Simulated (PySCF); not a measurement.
Al2(mu-H)2(F)4 (Al₂F₄H₂), SMILES [F][AlH][F].[F][AlH][F] (of the two monomers; the molecule is their bridged dimer), neutral, multiplicity 1.

Geometry: B3LYP-D3(BJ)/def2-SVP. The isomer is the one that the SMILES or the coordinates give; other isomers of the formula were not compared.

The numbers are results of PBE/def2-TZVP (PySCF), not measurements.

Symmetry labels are those of the subgroup D2h that the program uses (full group D2h).

**Question.** List the valence orbital energies around the gap with their symmetry. (The exact figures need the calculation; the answer reports its results.)

**Answer.** 
```json
[
 {"orbital": "HOMO−7", "symmetry": "B2g", "energy (eV)": "-10.32"},
 {"orbital": "HOMO−6", "symmetry": "B1u", "energy (eV)": "-10.27"},
 {"orbital": "HOMO−5", "symmetry": "B1g", "energy (eV)": "-10.02"},
 {"orbital": "HOMO−4", "symmetry": "Ag", "energy (eV)": "-10.02"},
 {"orbital": "HOMO−3", "symmetry": "Au", "energy (eV)": "-10.00"},
 {"orbital": "HOMO−2", "symmetry": "B2u", "energy (eV)": "-9.94"},
 {"orbital": "HOMO−1", "symmetry": "B3g", "energy (eV)": "-9.81"},
 {"orbital": "HOMO", "symmetry": "B3u", "energy (eV)": "-9.10"},
 {"orbital": "LUMO", "symmetry": "B1u", "energy (eV)": "-2.77"},
 {"orbital": "LUMO+1", "symmetry": "B2u", "energy (eV)": "-1.68"},
 {"orbital": "LUMO+2", "symmetry": "Ag", "energy (eV)": "-0.99"},
 {"orbital": "LUMO+3", "symmetry": "B2g", "energy (eV)": "-0.87"}
]
```
